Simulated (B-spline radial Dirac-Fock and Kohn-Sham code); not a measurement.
## Form factor and incoherent scattering function of Rn⁴⁶⁺

System: the Rn⁴⁶⁺ ion in the configuration 1s2 2s2 2p6 3s2 3p6 3d10 4s2 4p6 4d4.

The run's input, task.json:

```json
{"items": [{
  "Z": 86,
  "q": 46,
  "cfg": [[1, 0, 2], [2, 0, 2], [2, 1, 6], [3, 0, 2], [3, 1, 6], [3, 2, 10], [4, 0, 2], [4, 1, 6], [4, 2, 4]],
  "A": 222,
  "rrms": 5.6915,
  "do": ["scatter"],
  "s": [0.0, 0.05, 0.1, 0.15, 0.2, 0.25, 0.3, 0.35, 0.4, 0.45, 0.5, 0.6, 0.7, 0.8, 0.9, 1.0, 1.1, 1.2, 1.4, 1.6, 1.8, 2.0, 2.5, 3.0, 3.5, 4.0, 5.0, 6.0],
  "pz": [0, 0.1, 0.14, 0.2, 0.28, 0.4, 0.57, 0.81, 1.1, 1.6, 2.3, 3.2, 4.6, 6.5, 9.2, 13.0, 18.0, 26.0, 37.0, 52.0, 74.0],
  "hv_scatter": [1000, 2000, 5000, 10000, 17479.3, 30000, 100000, 1000000]
}]}
```

Launch: `python xray_run.py task.json out`

Model: Dirac-Fock densities. Program: a radial atomic solver. f₀ is the Fourier transform of the spherical electron density, S the Waller-Hartree incoherent function, and s = sin θ/λ.

```
s (Å⁻¹)      f₀       S
      0  40.000   0.000
   0.05  39.962   0.034
    0.1  39.846   0.137
   0.15  39.656   0.306
    0.2  39.392   0.538
   0.25  39.057   0.831
    0.3  38.654   1.180
   0.35  38.187   1.580
    0.4  37.661   2.025
   0.45  37.079   2.509
    0.5  36.448   3.028
    0.6  35.060   4.142
    0.7  33.541   5.322
    0.8  31.937   6.531
    0.9  30.295   7.738
      1  28.653   8.922
    1.1  27.049  10.071
    1.2  25.508  11.178
    1.4  22.699  13.255
    1.6  20.312  15.153
    1.8  18.342  16.877
      2  16.728  18.430
    2.5  13.689  21.636
      3  11.308  24.140
    3.5   9.269  26.225
      4   7.631  28.010
      5   5.641  30.844
      6   4.722  32.909
```

f₀ starts at the number of electrons, 40, and has fallen to half at s ≈ 1.63 Å⁻¹. The sum of ⟨r²⟩ over the electrons is 2.090 bohr².

Values without a named source are computed, but for edge energies of neutral atoms, which are taken from tables.
